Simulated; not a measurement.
The hassium ion Hs+ inside a hard spherical wall (all orbitals vanish at R), configuration held at [Rn] 5f14 6d5 7s2 and not refilled when levels cross. Method: scalar-relativistic Kohn-Sham, LDA (Slater exchange, VWN5 correlation), spin-polarised, spherical densities, finite nucleus; open shells are filled with parallel spins first (spin-orbit coupling, left out, can overturn this in heavy ions); Fermi nuclear charge, rms radius 5.97 fm (estimated from 0.836 A^(1/3) + 0.57 fm); computed with a radial shooting solver on a logarithmic mesh with Libxc functionals. Eigenvalues in eV for spin up, with the zero of energy where the potential of the charges vanishes at infinity; a dash marks a level that is unbound or too diffuse for the functional's potential to be trusted. A positive occupied level is held by the wall or, in an anion where self-interaction has pushed it up, behind a barrier. The pressure on the wall is -dE/dV.

\begin{tabular}{lrrrrrrrrr}
R (bohr) & E (hartree) & kinetic (hartree) & e(6p) & e(5f) & e(7s) & e(6d) & e(7p, empty) & e(7d, empty) & pressure (GPa) \\ \hline
free & -42504.8986 & 54564.923 & -58.052 & -53.140 & -16.743 & -15.379 & -7.735 & -2.178 & 0 \\
20 & -42504.8986 & 54564.923 & -58.052 & -53.140 & -16.743 & -15.379 & -7.735 & -2.174 & < 0.0001 \\
15 & -42504.8986 & 54564.923 & -58.052 & -53.140 & -16.743 & -15.379 & -7.735 & -2.129 & < 0.0001 \\
12 & -42504.8986 & 54564.923 & -58.052 & -53.140 & -16.743 & -15.379 & -7.735 & -1.967 & < 0.0001 \\
10 & -42504.8986 & 54564.923 & -58.051 & -53.139 & -16.742 & -15.378 & -7.727 & -1.610 & 0.000292 \\
7 & -42504.8968 & 54564.948 & -57.975 & -53.060 & -16.677 & -15.310 & -7.411 & 0.771 & 0.159 \\
5 & -42504.8349 & 54565.469 & -56.777 & -51.778 & -15.465 & -14.217 & -4.426 & 9.360 & 10.3 \\
3.5 & -42504.0272 & 54569.978 & -50.466 & -44.629 & -6.061 & -7.527 & 12.600 & 40.187 & 299 \\
2.5 & -42498.7887 & 54594.026 & -32.580 & -24.306 & 35.451 & 16.386 & 75.103 & 126.86 & 4940 \\
2 & -42485.2106 & 54650.790 & -1.536 & 5.808 & 116.98 & 60.018 & 182.56 & 258.29 & 29200 \\
\end{tabular}

Run times: 10 timed runs behind this needed 0.43 to 0.48 s of wall time each (median 0.46 s), on one thread (processor not recorded).
